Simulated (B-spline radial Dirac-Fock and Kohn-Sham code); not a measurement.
# Rn⁶⁺: scattering cross sections and density moments

System: Rn⁶⁺, 1s2 2s2 2p6 3s2 3p6 3d10 4s2 4p6 4d10 4f14 5s2 5p6 5d10 6s2, inside a Watson sphere of charge -6 and radius 2.4 Å (a model of the Madelung potential; inside it an electron's potential energy is raised by 36.0 eV).

Method: relativistic Hartree-Fock (Dirac-Fock) wave functions, averaged over the configuration. Computed with a radial atomic solver.

| Item | Value |
| --- | --- |
| Sum of ⟨r⟩ | 36.67 bohr |
| Sum of ⟨r²⟩ | 31.85 bohr² |
| Sum of ⟨1/r⟩ | 696.58 per bohr |
| Langevin diamagnetic susceptibility | -25.2 × 10⁻⁶ cm³/mol |
| Lamb shielding (α²/3)Σ⟨1/r⟩ | 12360 ppm |

Coherent scattering is the Thomson cross section weighted by f₀², without anomalous dispersion; incoherent scattering is Klein-Nishina weighted by S. The Lamb formula is the non-relativistic shielding expression. Electron correlation is left out.

```tsv
hν (keV)	coherent (b)	incoherent (b)	incoherent per electron (b)
2	3964	1.801	0.0225
5	3022	6.259	0.0782
8.0478	2236	10.42	0.130
20	899.8	21.09	0.264
30	529.8	25.86	0.323
50	254.4	30.59	0.382
500	4.519	22.48	0.281
1000	1.187	16.70	0.209
```

Incoherent scattering overtakes coherent scattering between 50 and 500 keV.
